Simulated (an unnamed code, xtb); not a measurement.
# C3H8GaNO: which of two structures lies lower

Structure I is `[CH3][Ga]([NH2])[CH2]C=O`, a singlet and structure II is a singlet given by its coordinates. Both are isolated molecules in the gas phase, relaxed with PBE0-D3(BJ)/def2-SVP; the shapes shown needn't be the lowest conformers.

I (Å):

```yaml
atoms:
  - { symbol: C, position_ang: [-1.6235, -1.6319, 0.7580] }
  - { symbol: C, position_ang: [1.4090, -0.3744, 2.0013] }
  - { symbol: C, position_ang: [2.0202, 0.9660, 1.9113] }
  - { symbol: Ga, position_ang: [-0.5211, -0.1896, 1.4905] }
  - { symbol: N, position_ang: [-1.1361, 1.4808, 1.7967] }
  - { symbol: O, position_ang: [1.9057, 1.8426, 2.7370] }
  - { symbol: H, position_ang: [-1.2216, -1.9642, -0.2119] }
  - { symbol: H, position_ang: [-1.6157, -2.5016, 1.4330] }
  - { symbol: H, position_ang: [-2.6650, -1.3112, 0.6122] }
  - { symbol: H, position_ang: [-0.5451, 2.1864, 2.2248] }
  - { symbol: H, position_ang: [-2.0905, 1.7962, 1.6814] }
  - { symbol: H, position_ang: [1.3697, -0.7152, 3.0494] }
  - { symbol: H, position_ang: [1.9080, -1.1216, 1.3686] }
  - { symbol: H, position_ang: [2.5887, 1.1622, 0.9615] }
```

II (Å):

```xyz
14

C     1.2281   -0.4887   -0.8980
C     0.8648    1.8992    1.4788
C    -0.3505    1.3851    1.9488
Ga    1.0069   -0.2797    1.0732
N     0.6720    0.5720   -1.7153
O    -0.9066    0.4081    1.3408
H     1.2275    1.4227   -1.6696
H    -0.2762    0.8091   -1.4285
H     0.7463   -1.4456   -1.1658
H     2.2936   -0.6236   -1.1449
H     1.3407   -1.1213    2.3487
H     1.4363    2.6092    2.0794
H     0.9430    2.0086    0.3873
H    -0.7808    1.7115    2.9171
```

Close contacts (Å): C1–Ga4 1.99, C1–N5 1.45, C2–C3 1.40, C2–Ga4 2.22, C3–O6 1.28, Ga4–O6 2.05, C1–H9 1.10, C1–H10 1.10, C2–H12 1.09, C2–H13 1.10, C3–H14 1.11, Ga4–H11 1.56, N5–H7 1.02, N5–H8 1.02.

Problem. Estimate which is lower in electronic energy at CCSD(T)/def2-SVP + ΔMP2/def2-TZVPP, and by roughly how much.

Solution. The CCSD(T)/def2-SVP + ΔMP2/def2-TZVPP calculation puts structure I lower, by 35.2 kcal/mol.

The same difference at several levels:

```tsv
level	geometry	E(II) − E(I) (kcal/mol)	departure from the last row (kcal/mol)	job, with rough time for the two
PBE0-D3(BJ)/def2-SVP	PBE0-D3(BJ)/def2-SVP	+30.6	−4.6	optimisation, 4.9 min
HF/def2-SVP	PBE0-D3(BJ)/def2-SVP	+39.2	+4.0	part of the CCSD(T) run
MP2/def2-SVP	PBE0-D3(BJ)/def2-SVP	+37.1	+1.9	part of the CCSD(T) run
CCSD(T)/def2-SVP	PBE0-D3(BJ)/def2-SVP	+35.6	+0.4	single point
CCSD(T)/def2-SVP + ΔMP2/def2-TZVPP	PBE0-D3(BJ)/def2-SVP	+35.2		single point, 2.6 min
```

None of the levels shown reverses the order. The largest departure from CCSD(T)/def2-SVP + ΔMP2/def2-TZVPP is that of PBE0-D3(BJ)/def2-SVP, 4.6 kcal/mol. Levels run at GFN2-xTB geometries aren't shown. The last row adds to CCSD(T) the change of the MP2 difference between the two basis sets, here −0.4 kcal/mol.

With thermal terms from frequencies at re-optimised GFN2-xTB minima (ideal gas, soft modes damped towards free rotors, one conformer each, 298.15 K, 1 atm): on the last row, ΔE + ΔZPE = +34.7, ΔH = +34.3, ΔG = +34.9 kcal/mol.

The correlated steps freeze 14 core orbitals; the filled d shell of Ga is correlated, in a basis made for valence electrons. Programs: unnamed code, xtb 6.7.1; the last row on 2 threads of Arm Neoverse V2 on a shared host.
